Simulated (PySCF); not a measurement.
Species: [NiMe(CO)3]-, C₄H₃NiO₃ (charge -1 and singlet state).
Bonds: Ni1–C2, Ni1–C6, Ni1–C8, Ni1–C10, C6–O7, C8–O9, C10–O11. Hydrogens: H3, H4, H5 on C2.

Computed by this run: PBE0-D3(BJ)/def2-SVP geometry optimisation, gas phase (PySCF 2.14.0); density fitting, grid level 1; the optimiser is geomeTRIC in internal coordinates, started from a GFN2-xTB structure with every atom displaced at random (about 0.03 Å).

The end geometry, which sets the zero of energy:
```
atom  x, y, z in Å
Ni1     0.0119   -0.0008   -0.6126
C2      0.0129   -0.0284    1.4192
H3     -1.0155    0.0044    1.8214
H4      0.5608    0.8362    1.8347
H5      0.4929   -0.9451    1.8066
C6      1.7380   -0.0054   -0.9697
O7      2.8909   -0.0081   -1.0874
C8     -0.8449    1.4997   -0.9574
O9     -1.4175    2.4998   -1.0787
C10    -0.8694   -1.4768   -0.9970
O11    -1.4620   -2.4610   -1.1482
```

Question: These geometries come from the run, each turned onto the end geometry. Order them by energy, lowest first.
A.
```
atom  x, y, z in Å
Ni1     0.0551   -0.0590   -0.7447
C2     -0.0491   -0.0082    1.4137
H3     -1.1098    0.0198    1.7997
H4      0.5910    0.8743    1.8364
H5      0.4409   -0.9071    1.8016
C6      1.7115    0.0022   -1.0429
O7      2.9070   -0.0733   -1.0877
C8     -0.8127    1.5515   -0.9836
O9     -1.4198    2.5658   -0.8776
C10    -0.8436   -1.5061   -1.0166
O11    -1.3726   -2.5453   -1.0673
```
B.
```
atom  x, y, z in Å
Ni1     0.0463   -0.0162   -0.6831
C2     -0.0293    0.0159    1.3523
H3     -1.0634    0.0687    1.7286
H4      0.5278    0.8761    1.7525
H5      0.4376   -0.9037    1.7483
C6      1.7659   -0.0302   -0.9995
O7      2.9205   -0.0875   -1.0642
C8     -0.8370    1.5059   -0.9065
O9     -1.4312    2.4924   -0.8211
C10    -0.8438   -1.4946   -1.0090
O11    -1.3954   -2.5125   -1.0673
```
C.
```
atom  x, y, z in Å
Ni1     0.0599   -0.0167   -0.7186
C2     -0.0363    0.0186    1.3431
H3     -1.0710    0.0665    1.7154
H4      0.5356    0.8695    1.7455
H5      0.4414   -0.8991    1.7300
C6      1.7661   -0.0359   -0.9977
O7      2.9278   -0.1205   -1.0395
C8     -0.8528    1.5262   -0.9080
O9     -1.4588    2.5058   -0.7968
C10    -0.8379   -1.4864   -0.9986
O11    -1.3760   -2.5135   -1.0439
```
D.
```
atom  x, y, z in Å
Ni1     0.0346   -0.0128   -0.6630
C2     -0.0205    0.0089    1.3657
H3     -1.0554    0.0623    1.7474
H4      0.5308    0.8757    1.7710
H5      0.4408   -0.9089    1.7714
C6      1.7640   -0.0320   -0.9986
O7      2.9187   -0.0680   -1.0809
C8     -0.8358    1.5006   -0.9159
O9     -1.4249    2.4962   -0.8602
C10    -0.8441   -1.4994   -1.0162
O11    -1.4102   -2.5081   -1.0898
```
E.
```
atom  x, y, z in Å
Ni1     0.0260   -0.0103   -0.6514
C2     -0.0130    0.0011    1.3774
H3     -1.0473    0.0528    1.7638
H4      0.5364    0.8683    1.7864
H5      0.4490   -0.9144    1.7881
C6      1.7585   -0.0311   -0.9945
O7      2.9134   -0.0533   -1.0883
C8     -0.8372    1.5021   -0.9266
O9     -1.4219    2.5032   -0.9019
C10    -0.8450   -1.5011   -1.0159
O11    -1.4208   -2.5029   -1.1062
```

Answer: E (0.004 eV), D (0.007 eV), B (0.019 eV), C (0.056 eV), A (0.437 eV).

In the order of the answer:

```json
{"step": "4", "E above end (eV)": "0.004", "largest force (eV/Å)": "0.10", "rms force component (eV/Å)": "0.034", "rms distance from end (Å)": "0.075", "rms bond change (Å)": "0.002", "bond most changed (Å)": "Ni1–C6 +0.004"}
{"step": "3", "E above end (eV)": "0.007", "largest force (eV/Å)": "0.12", "rms force component (eV/Å)": "0.047", "rms distance from end (Å)": "0.094", "rms bond change (Å)": "0.001", "bond most changed (Å)": "Ni1–C2 -0.002"}
{"step": "2", "E above end (eV)": "0.019", "largest force (eV/Å)": "0.49", "rms force component (eV/Å)": "0.158", "rms distance from end (Å)": "0.113", "rms bond change (Å)": "0.007", "bond most changed (Å)": "Ni1–C6 -0.014"}
{"step": "1", "E above end (eV)": "0.056", "largest force (eV/Å)": "1.34", "rms force component (eV/Å)": "0.340", "rms distance from end (Å)": "0.131", "rms bond change (Å)": "0.020", "bond most changed (Å)": "Ni1–C8 +0.041"}
{"step": "0", "E above end (eV)": "0.437", "largest force (eV/Å)": "5.09", "rms force component (eV/Å)": "1.466", "rms distance from end (Å)": "0.107", "rms bond change (Å)": "0.062", "bond most changed (Å)": "Ni1–C2 +0.130"}
```

The cost below is that of the whole optimisation. Hardware: one thread, Arm Neoverse V2 (aarch64), shared host with 32 logical CPUs at a one-minute load of 13. Cost: 91 s wall, 0.54 GiB resident at most.
